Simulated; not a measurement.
Pa55+, 36 electrons, occupied as [Ar] 3d10 4s2 4p5 5d1 (not the ground configuration).

Calculated with a radial shooting solver on a logarithmic mesh with Libxc functionals: scalar-relativistic Kohn-Sham, PBE, spin-polarised, spherical densities, finite nucleus; open shells are filled with parallel spins first (spin-orbit coupling, left out, can overturn this in heavy ions); Fermi nuclear charge, rms radius 5.6995 fm.

Energy parts (hartree):
part                       energy
total                 -24795.1728
kinetic                29380.2778
electron-nucleus      -58306.7814
Hartree                 4468.6549
exchange-correlation    -337.3241

Orbitals (lengths in bohr, moments of r in powers of bohr):
orbital  occ.  eigenvalue (hartree)      <r^2>
1s up       1             -4262.578  0.0002701
1s down     1             -4262.525  0.0002701
2s up       1             -885.8493   0.004031
2s down     1             -885.7934   0.004031
2p up       3             -758.0731   0.003579
2p down     3             -758.0064   0.003579
3s up       1             -302.8767    0.02514
3s down     1             -302.8182    0.02514
3p up       3             -266.9541    0.02655
3p down     3             -266.8882    0.02654
3d up       5             -236.3524    0.02181
3d down     5             -236.2839    0.02180
4s up       1             -144.1647    0.09837
4s down     1             -143.9160    0.09831
4p up       3             -130.8097     0.1077
4p down     2             -130.5568     0.1077
5d up       1             -71.90031     0.3174
5d down     0             -71.62328     0.3165

The highest occupied level is 5d up at -1956.5 eV. Summed over all electrons, <r^2> = 1.510 bohr^2, which gives a Langevin (diamagnetic) susceptibility term of -1.2 x 10^-6 cm^3/mol. The density falls to 0.001 e/bohr^3 at r = 1.10 bohr.

Time and hardware: the calculation behind this needed 0.13 s on one thread (processor not recorded).
